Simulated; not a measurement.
Gas-phase electronic energies from the program, PBE0-D4/def2-TZVP geometries. CCSD(T)/CBS is the MP2 limit (def2-TZVPP, def2-QZVPP) plus CCSD(T) − MP2 in def2-TZVPP, frozen cores. Functionals use def2-TZVPP. Each species was taken in one conformer, which may not be the lowest.

Consider the ligand exchange at the Si–C bond: `CC1([SiH3])BO1` + `OC(O)=S` → `OC(=S)O[SiH3]` + `CC1BO1`.

`CC1([SiH3])BO1`:

Z-matrix (Å, degrees):
```
C
C 1 1.505
H 1 1.093 2 112.0
H 1 1.094 2 111.7 3 -121.5
H 1 1.094 2 109.4 3 119.4
Si 2 1.873 1 117.9 3 179.7
B 2 1.519 1 120.8 3 -10.6
O 2 1.539 1 113.1 3 47.0
H 6 1.488 2 111.0 1 -60.2
H 6 1.488 2 108.6 1 59.2
H 6 1.485 2 109.6 1 178.8
H 7 1.185 2 157.4 1 -80.1
```

`OC(O)=S`:

Cartesian coordinates in Å:
```
O 0.037 -0.643 0.816
C -0.038 0.037 -0.331
O 0.119 1.330 -0.118
S -0.289 -0.630 -1.792
H -0.084 -1.577 0.597
H 0.254 1.483 0.828
```

`OC(=S)O[SiH3]`:

```xyz
9

O    -0.076   -2.237    0.597
C    -0.349   -0.959    0.397
S    -1.752   -0.222    0.834
O     0.656   -0.370   -0.198
Si    0.566    1.286   -0.576
H    -0.844   -2.624    1.036
H    -0.529    1.535   -1.534
H     1.884    1.502   -1.215
H     0.444    2.088    0.659
```

`CC1BO1`:

```xyz
9

C    -0.957    0.106   -0.602
C     0.003   -0.228    0.495
B     1.437    0.249    0.569
O     1.247   -0.957    0.046
H    -1.728    0.779   -0.215
H    -0.463    0.608   -1.436
H    -1.456   -0.788   -0.986
H    -0.441   -0.735    1.350
H     2.356    0.966    0.780
```

Question: Is it downhill or uphill in electronic energy at CCSD(T)/CBS, and by how much? (An estimate is asked.)

Answer: The calculation gave: Downhill: ΔE = -103.2 kJ/mol.

Question: What do these levels give: ωB97M-V, PBE, CCSD/def2-TZVPP, HF/def2-QZVPP, SCS-MP2/def2-QZVPP, MP2/CBS(def2)? (An estimate is asked.)

Answer: The calculation gave: ωB97M-V -102.4, PBE -91.0, CCSD/def2-TZVPP -105.2, HF/def2-QZVPP -119.9, SCS-MP2/def2-QZVPP -107.6, MP2/CBS(def2) -105.4 kJ/mol.

Largest T1 diagnostic among the species: 0.016.

In def2-TZVPP, CCSD(T) changes the Hartree–Fock value by +16.1 kJ/mol (the triples alone add +2.4 kJ/mol) and MP2 changes it by +13.9 kJ/mol. From PBE to PBE0 (25 % exact exchange), in def2-TZVPP and without D4, ΔE moves by −5.9 kJ/mol.

Wall times of runs on species here (6 to 12 atoms): PBE0-D4/def2-TZVPP single point (4 runs), 1.1 to 3.2 s each on 2 to 4 threads; B97M-V/def2-TZVPP single point (2 runs), 2.6 to 7.5 s each on 2 threads; wB97M-V/def2-TZVPP single point (4 runs), 3.6 to 12 s each on 2 to 4 threads; PBE0-D4/def2-TZVP relaxation (4 runs), 9 to 32 s each on 2 to 4 threads; CCSD(T)/def2-TZVPP single point (4 runs), 15 s to 2 min each on 2 to 4 threads; PBE0-D4/def2-TZVP vibrational analysis (2 runs), 34 to 78 s each on 2 threads. They ran on various AMD EPYC, Arm Neoverse and Intel Xeon processors. The hosts were shared, so the times are rough. The program was a development build.
